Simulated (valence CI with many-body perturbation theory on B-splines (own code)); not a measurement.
**Fm LXVII: calculated level list**

Computed by configuration interaction combined with many-body perturbation theory (CI+MBPT): six valence electrons over a frozen Dirac-Fock core [Ar] 3d10, radial functions for each j: 9 s, 9 p, 8 d, 6 f, 3 g, 1 h, with the one-electron correlation potential Σ1 (screened to all orders), the two-electron term Σ2, the three-electron term Σ3, Breit, model QED; selected single and double excitations, second order for the rest, scaled by the run's own slope (own B-spline code, finite nucleus).

No measured spectrum was set against this ion. As an estimate, large intervals hold to a few tenths of a per cent, small ones and those within an open d or f shell to about a per cent. Among the levels kept, up to 690 cm⁻¹ of a level comes from second order outside the variational space, and about a tenth of that is noise between levels of different J, which matters for small intervals.

Levels 1 to 40 of 40, with energies above the lowest level, (4s^2 4p1/2^2 4p3/2^2) J=2. "Leading %" is the weight of the configuration and term that name the level; weights of strongly mixed levels are sums over their largest components and can fall short, so below about 35 % the name and the second component can differ from the true leading terms, or belong to a minority configuration. In the jj column 3d3/2^4 stands for four electrons in 3d with j = 3/2.

```tsv
No.	Configuration	Term	J	E (× 10³ cm⁻¹)	Leading %	Second component	g	Leading jj
1	4s2 4p4	3P	2	0.00	67	32 % 4s2 4p4 1D	1.328	4s^2 4p1/2^2 4p3/2^2 (100 %)
2	4s2 4p4	1S	0	110.54	65	34 % 4s2 4p4 3P		4s^2 4p1/2^2 4p3/2^2 (100 %)
3	4s2 4p3 4d	3D°	2	2020.5	32	20 % 4s2 4p3 4d 3F°	1.046	4s^2 4p1/2^2 4p3/2 4d3/2 (99 %)
4	4s2 4p3 4d	3P°	0	2058.4	64	24 % 4s2 4p3 4d 5D°		4s^2 4p1/2^2 4p3/2 4d3/2 (100 %)
5	4s2 4p3 4d	3D°	1	2069.6	35	28 % 4s2 4p3 4d 3P°	1.088	4s^2 4p1/2^2 4p3/2 4d3/2 (99 %)
6	4s2 4p3 4d	3F°	3	2072.5	27	22 % 4s2 4p3 4d 3G°	1.074	4s^2 4p1/2^2 4p3/2 4d3/2 (99 %)
7	4s2 4p3 4d	3F°	4	2811.1	51	24 % 4s2 4p3 4d 5D°	1.246	4s^2 4p1/2^2 4p3/2 4d5/2 (100 %)
8	4s2 4p3 4d	3D°	2	2869.0	34	22 % 4s2 4p3 4d 3P°	1.222	4s^2 4p1/2^2 4p3/2 4d5/2 (99 %)
9	4s2 4p3 4d	3D°	3	2991.1	46	16 % 4s2 4p3 4d 1F°	1.214	4s^2 4p1/2^2 4p3/2 4d5/2 (98 %)
10	4s2 4p3 4d	3D°	1	3041.6	33	29 % 4s2 4p3 4d 3P°	1.064	4s^2 4p1/2^2 4p3/2 4d5/2 (99 %)
11	4s2 4p4	3P	1	3904.8	99		1.492	4s^2 4p1/2 4p3/2^3 (99 %)
12	4s2 4p4	1D	2	3955.1	67	32 % 4s2 4p4 3P	1.150	4s^2 4p1/2 4p3/2^3 (99 %)
13	4s2 4p2 4d2	3F	2	4081.6	40	21 % 4s2 4p2 4d2 5G	0.771	4s^2 4p1/2^2 4d3/2^2 (99 %)
14	4s2 4p2 4d2	3P	0	4199.0	59	25 % 4s2 4p2 4d2 5D		4s^2 4p1/2^2 4d3/2^2 (99 %)
15	4s2 4p2 4d2	3F	3	4910.3	31	19 % 4s2 4p2 4d2 5G	1.069	4s^2 4p1/2^2 4d3/2 4d5/2 (92 %)
16	4s2 4p2 4d2	1G	4	4937.5	20	18 % 4s2 4p2 4d2 3H	1.037	4s^2 4p1/2^2 4d3/2 4d5/2 (79 %)
17	4s2 4p2 4d2	3F	2	4962.2	20	15 % 4s2 4p2 4d2 3P	1.140	4s^2 4p1/2^2 4d3/2 4d5/2 (94 %)
18	4s2 4p2 4d2	3P	1	4996.8	38	31 % 4s2 4p2 4d2 5D	1.502	4s^2 4p1/2^2 4d3/2 4d5/2 (99 %)
19	4s2 4p3 4f	3F	3	5128.7	30	19 % 4s2 4p3 4f 3G	0.981	4s^2 4p1/2^2 4p3/2 4f5/2 (92 %)
20	4s2 4p3 4f	3F	2	5170.6	37	20 % 4s2 4p3 4f 3D	0.919	4s^2 4p1/2^2 4p3/2 4f5/2 (94 %)
21	4s2 4p3 4f	3D	1	5191.1	59	24 % 4s2 4p3 4f 5F	0.480	4s^2 4p1/2^2 4p3/2 4f5/2 (99 %)
22	4s2 4p3 4f	3G	4	5232.9	24	14 % 4s2 4p3 4f 3H	1.078	4s^2 4p1/2^2 4p3/2 4f5/2 (72 %)
23	4s 4p5	3P°	2	5362.2	94		1.482	4s 4p1/2^2 4p3/2^3 (94 %)
24	4s2 4p3 4f	3G	5	5403.4	52	24 % 4s2 4p3 4f 5F	1.194	4s^2 4p1/2^2 4p3/2 4f7/2 (99 %)
25	4s2 4p3 4f	3F	3	5405.6	33	21 % 4s2 4p3 4f 3D	1.148	4s^2 4p1/2^2 4p3/2 4f7/2 (98 %)
26	4s2 4p3 4f	3F	4	5416.9	41	18 % 4s2 4p3 4f 1G	1.148	4s^2 4p1/2^2 4p3/2 4f7/2 (82 %)
27	4s2 4p3 4f	1D	2	5498.9	27	19 % 4s2 4p3 4f 3F	1.050	4s^2 4p1/2^2 4p3/2 4f7/2 (95 %)
28	4s 4p5	1P°	1	5516.6	54	32 % 4s 4p5 3P°	1.174	4s 4p1/2^2 4p3/2^3 (86 %)
29	4s2 4p2 4d2	3F	4	5845.9	30	12 % 4s2 4p2 4d2 5D	1.171	4s^2 4p1/2^2 4d5/2^2 (91 %)
30	4s2 4p3 4d	3F°	2	5867.7	44	29 % 4s2 4p3 4d 5D°	1.029	4s^2 4p1/2 4p3/2^2 4d3/2 (99 %)
31	4s2 4p2 4d2	3P	2	5868.6	21	16 % 4s2 4p2 4d2 3F	1.184	4s^2 4p1/2^2 4d5/2^2 (95 %)
32	4s2 4p3 4d	5D°	1	5870.3	43	42 % 4s2 4p3 4d 3D°	1.016	4s^2 4p1/2 4p3/2^2 4d3/2 (97 %)
33	4s2 4p3 4d	5D°	0	5879.2	55	22 % 4s2 4p3 4d 1S°		4s^2 4p1/2 4p3/2^2 4d3/2 (99 %)
34	4s2 4p3 4d	3G°	3	5916.3	36	27 % 4s2 4p3 4d 3F°	1.063	4s^2 4p1/2 4p3/2^2 4d3/2 (98 %)
35	4s2 4p3 4d	3G°	4	5958.1	50	38 % 4s2 4p3 4d 1G°	1.042	4s^2 4p1/2 4p3/2^2 4d3/2 (99 %)
36	4s2 4p2 4d2	3P	0	5969.7	62	21 % 4s2 4p2 4d2 1S		4s^2 4p1/2^2 4d5/2^2 (98 %)
37	4s2 4p3 4d	3F°	2	6032.8	68	19 % 4s2 4p3 4d 1D°	0.795	4s^2 4p1/2 4p3/2^2 4d3/2 (98 %)
38	4s2 4p3 4d	3D°	3	6133.6	36	25 % 4s2 4p3 4d 1F°	1.165	4s^2 4p1/2 4p3/2^2 4d3/2 (98 %)
39	4s2 4p3 4d	3D°	2	6155.9	32	29 % 4s2 4p3 4d 3P°	1.245	4s^2 4p1/2 4p3/2^2 4d3/2 (95 %)
40	4s2 4p3 4d	3P°	1	6178.4	39	35 % 4s2 4p3 4d 3S°	1.533	4s^2 4p1/2 4p3/2^2 4d3/2 (92 %)
```

The ionisation energy to 4s2 4p3 2P°_3/2 of the next ion comes out as 4758.6 eV (NIST: 4760 ± 40 eV (theoretical)). All 40 levels together are meant to be complete up to 6208.6 × 10³ cm⁻¹.

Time and hardware: the calculation behind this took 11 min on one thread of Intel Xeon at 2.3 GHz. The host was shared, so the time is rough.
